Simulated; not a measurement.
Reactions of `O=C[Te][SiH2][AlH2]`.

Gas-phase electronic energies from the program, PBE0-D4/def2-TZVP geometries. CBS: MP2 limit from def2 TZ/QZ plus the TZ coupled-cluster correction, frozen cores. This one scheme is used for every species. Functionals use def2-TZVPP. def2 core potentials past Kr. For Ga, Te outer-core shells are correlated without core-valence functions, which leaves a few kJ/mol of doubt a bond. Scalar relativity is left out up to krypton. One conformer a species, not always the lowest. Close contacts that the SMILES don't draw, and that count in the energies: Al···Te 2.86 Å in `O=C[Te][SiH2][AlH2]`.

```tsv
reaction	CCSD(T)/CBS(def2) (kJ/mol)
`O=C[Te][SiH2][AlH2]` + HCl → `[AlH2][SiH2]Cl` + `O=C[TeH]`	?
`O=C[Te][SiH2][AlH2]` + `N=C[SiH3]` → `[AlH2]/[N]=C\[SiH3]` + `O=C[Te][SiH3]`	?
`O=C[Te][SiH2][AlH2]` + H₂O → `O[SiH2][AlH2]` + `O=C[TeH]`	23
`O=C[Te][SiH2][AlH2]` + `N=CO` → `N=C[O][AlH2]` + `O=C[Te][SiH3]`	-89
`O=C[Te][SiH2][AlH2]` + H₂S → `[AlH2][SiH2]S` + `O=C[TeH]`	38
`O=C[Te][SiH2][AlH2]` + `CC[SiH2]F` → `CC[SiH](F)[AlH2]` + `O=C[Te][SiH3]`	?
`O=C[Te][SiH2][AlH2]` + `[SiH3][GaH2]` → `[AlH2][SiH2][SiH2][GaH2]` + `O=C[TeH]`	66
`O=C[Te][SiH2][AlH2]` + `NC#C[SiH3]` → `[AlH2][NH]C#C[SiH3]` + `O=C[Te][SiH3]`	-78
`O=C[Te][SiH2][AlH2]` + `NBO` → `OB[NH][AlH2]` + `O=C[Te][SiH3]`	-54
`O=C[Te][SiH2][AlH2]` + `CCNC` → `CC[N](C)[AlH2]` + `O=C[Te][SiH3]`	-60
```

Question: Fill in the missing values. (An estimate is asked.)

Answer: The calculation gave: `O=C[Te][SiH2][AlH2]` + HCl → `[AlH2][SiH2]Cl` + `O=C[TeH]`: +4.2 kJ/mol; `O=C[Te][SiH2][AlH2]` + `N=C[SiH3]` → `[AlH2]/[N]=C\[SiH3]` + `O=C[Te][SiH3]`: -48.5 kJ/mol; `O=C[Te][SiH2][AlH2]` + `CC[SiH2]F` → `CC[SiH](F)[AlH2]` + `O=C[Te][SiH3]`: +48.1 kJ/mol.

Largest T1 diagnostic: 0.016, for `O=C[TeH]`.

Wall times of runs on species here (2 to 15 atoms): PBE0-D4/def2-TZVPP single point (23 runs), 0.2 to 6 s each on 2 to 4 threads; PBE0-D4/def2-TZVP vibrational analysis (21 runs), 0.8 s to 3.9 min each on 2 to 4 threads, plus one NVIDIA H100 GPU for one of the runs. They ran on various AMD EPYC and Arm Neoverse processors (where recorded). Some hosts and some GPUs were shared with other jobs. The program was a development build.
